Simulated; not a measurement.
The numbers below are computed, except where a source is named.
Task: These are the eigenvalues of the occupied orbitals of an atom or ion with whole-number occupations (eV). Code: a radial shooting solver on a logarithmic mesh with Libxc functionals. Model: Dirac Kohn-Sham, relativistic LDA (MacDonald-Vosko exchange, VWN5 correlation), spin-unpolarised, spherical densities, finite nucleus; Fermi nuclear charge, rms radius of each element as measured or else 0.836 A^(1/3) + 0.57 fm.

1s1/2: -93414.02
2s1/2: -17735.70
2p1/2: -17109.00
2p3/2: -14687.46
3s1/2: -5101.792
3p1/2: -4815.758
3p3/2: -4267.931
3d3/2: -3797.000
3d5/2: -3680.488
4s1/2: -1924.413
4p1/2: -1798.122
4p3/2: -1647.990
4d3/2: -1441.870
4d5/2: -1412.000
4f5/2: -1148.563
4f7/2: -1140.552

Which element is it, and in what charge state? The configuration may be excited. Open shells, if any, fill j = l - 1/2 first.

Result: Z = 84, polonium, charge +31: Po31+ in [Kr] 4d10 4f7. The list shows which subshells hold electrons but not how many an open one holds; the 1s level, -3432.9 hartree, gives Z - s = 82.9 by -(Z - s)^2/2, which with screening and relativity narrows Z to a few neighbours, and the depths of the outer levels then fix element, charge and occupations together.

Run time: the run behind this took 0.12 s of wall time on one thread (processor not recorded).
